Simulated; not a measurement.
`C[SiH2][SiH2][SiH2]F` + H₂ → `F[SiH2][SiH3]` + `C[SiH3]`  (hydrogenolysis of the Si–Si bond)

Gas-phase electronic energies from the program, PBE0-D4/def2-TZVP geometries. CBS: MP2 limit from def2 TZ/QZ plus the TZ coupled-cluster correction, frozen cores. This one scheme is used for every species. Functionals use def2-TZVPP. B3LYP here is the variant with VWN-RPA as its local correlation; programs differ in this. Each species was taken in one conformer, which may not be the lowest.

`C[SiH2][SiH2][SiH2]F`:

Cartesian coordinates in Å:
```
C -1.813 0.059 -1.190
Si -0.176 0.972 -1.198
Si 0.837 0.844 0.910
Si 1.252 -1.404 1.413
F -0.073 -2.256 1.074
H -2.274 0.084 -2.180
H -2.505 0.516 -0.480
H -1.669 -0.984 -0.900
H -0.366 2.401 -1.575
H 0.759 0.364 -2.187
H -0.046 1.431 1.958
H 2.142 1.564 0.942
H 2.352 -1.945 0.571
H 1.579 -1.647 2.843
```

H₂:

```xyz
2

H     0.055   -0.198    0.311
H    -0.055    0.198   -0.311
```

`F[SiH2][SiH3]`:

Cartesian coordinates in Å:
```
F -0.115 0.130 -2.261
Si -0.265 -0.693 -0.889
Si 0.267 0.687 0.927
H -1.667 -1.179 -0.805
H 0.647 -1.863 -0.963
H 1.670 1.167 0.831
H 0.112 -0.108 2.176
H -0.648 1.858 0.984
```

`C[SiH3]`:

Z-matrix (Å, degrees):
```
C
Si 1 1.871
H 1 1.092 2 110.8
H 1 1.092 2 110.8 3 -120.0
H 1 1.092 2 110.8 3 120.0
H 2 1.488 1 110.7 3 -179.9
H 2 1.488 1 110.7 3 -59.9
H 2 1.488 1 110.7 3 60.1
```

```json
{"level": "r2SCAN-D4", "ΔE (kJ/mol)": "-3.8", "difference from CCSD(T)/CBS": "6.5"}
{"level": "B3LYP-D4", "ΔE (kJ/mol)": "-10.1", "difference from CCSD(T)/CBS": "0.2"}
{"level": "ωB97X-V", "ΔE (kJ/mol)": "-13.0", "difference from CCSD(T)/CBS": "-2.7"}
{"level": "ωB97M-V", "ΔE (kJ/mol)": "-14.8", "difference from CCSD(T)/CBS": "-4.5"}
{"level": "B2PLYP", "ΔE (kJ/mol)": "-20.9", "difference from CCSD(T)/CBS": "-10.6"}
{"level": "r2SCAN", "ΔE (kJ/mol)": "-6.8", "difference from CCSD(T)/CBS": "3.5"}
{"level": "CCSD/def2-TZVPP", "ΔE (kJ/mol)": "-20.1", "difference from CCSD(T)/CBS": "-9.8"}
{"level": "CCSD(T)/def2-TZVPP", "ΔE (kJ/mol)": "-13.7", "difference from CCSD(T)/CBS": "-3.4"}
{"level": "MP2/def2-QZVPP", "ΔE (kJ/mol)": "-10.1", "difference from CCSD(T)/CBS": "0.2"}
{"level": "MP2/CBS(def2)", "ΔE (kJ/mol)": "-8.3", "difference from CCSD(T)/CBS": "2.0"}
{"level": "CCSD(T)/CBS", "ΔE (kJ/mol)": "-10.3", "difference from CCSD(T)/CBS": "0"}
```

Largest T1 diagnostic among the species: 0.012.

In def2-TZVPP, CCSD(T) changes the Hartree–Fock value by +34.6 kJ/mol (the triples alone add +6.5 kJ/mol) and MP2 changes it by +36.5 kJ/mol. From PBE to PBE0 (25 % exact exchange), in def2-TZVPP and without D4, ΔE moves by −5.4 kJ/mol.

CCSD(T)/CBS has its own doubt, a few kJ/mol and more with outer-core shells, so smaller differences from it don't rank the levels.

Wall times of runs on species here (2 to 14 atoms): CCSD(T)/def2-QZVPP single point, 0.15 s on 2 threads; B3LYP-D4/def2-TZVPP single point (4 runs), 0.1 to 2.4 s each on 2 to 4 threads, plus one NVIDIA H100 GPU for one of the runs; B97M-V/def2-TZVPP single point (3 runs), 0.15 to 4.1 s each on 2 to 4 threads; wB97M-V/def2-TZVPP single point (4 runs), 0.15 to 8.1 s each on 2 to 4 threads, plus one NVIDIA H100 GPU for one of the runs; PBE0-D4/def2-TZVP relaxation (4 runs), 0.15 to 36 s each on 2 to 4 threads, plus one NVIDIA H100 GPU for one of the runs; PBE0-D4/def2-TZVP vibrational analysis (3 runs), 0.15 to 40 s each on 2 to 4 threads. They ran on AMD EPYC 7R13 or Arm Neoverse V2 (where recorded). Some hosts and some GPUs were shared, and the program was a development build.
